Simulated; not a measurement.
Relaxation of C2H3BO (7 atoms, charge 0, multiplicity 1), to a largest force component of 0.02 eV/Å in at most 50 steps.

Level of theory: RKS r2SCAN-D4/def2-SVP.

```xyz
7
Properties=species:S:1:pos:R:3
B -0.770 1.270 0.191
O 0.228 0.484 0.582
C 0.598 -0.653 0.091
C 0.981 -1.716 -0.306
H -0.117 -0.312 -0.658
H -0.893 2.255 0.814
H 1.331 -2.636 -0.658
```

**Question.** Where does it end, and by what steps?

**Answer.** It converged. After 13 steps the energy has fallen by 6.577 eV; H5 moved furthest, 1.48 Å. The start is strongly strained (largest force component 8 eV/Å), so its close contacts needn't be bonds. Parted: C3–H5. Joined: B1–H5.

```csv
step,energy less start (eV),largest force component (eV/Å),accepted
0,0.0000,8.105,yes
1,-2.1683,4.085,yes
2,-3.5557,2.420,yes
3,-4.4228,2.736,yes
4,-5.2571,2.312,yes
5,-5.9934,1.908,yes
6,-6.3432,1.161,yes
7,-6.5224,0.597,yes
8,-6.5554,0.312,yes
9,-6.5659,0.302,yes
10,-6.5639,0.621,no
11,-6.5756,0.079,yes
12,-6.5768,0.040,yes
13,-6.5769,0.007,yes
```

```xyz
7
Properties=species:S:1:pos:R:3
B -0.609 1.094 0.100
O 0.348 0.302 0.687
C 0.775 -0.831 0.209
C 1.220 -1.891 -0.174
H -1.113 0.741 -0.935
H -0.867 2.105 0.697
H 1.603 -2.828 -0.528
```

Time of the run: 10 s on 2 threads of AMD EPYC 9R45 96-Core Processor (Zen 5) (shared host), peak memory 0.17 GiB.
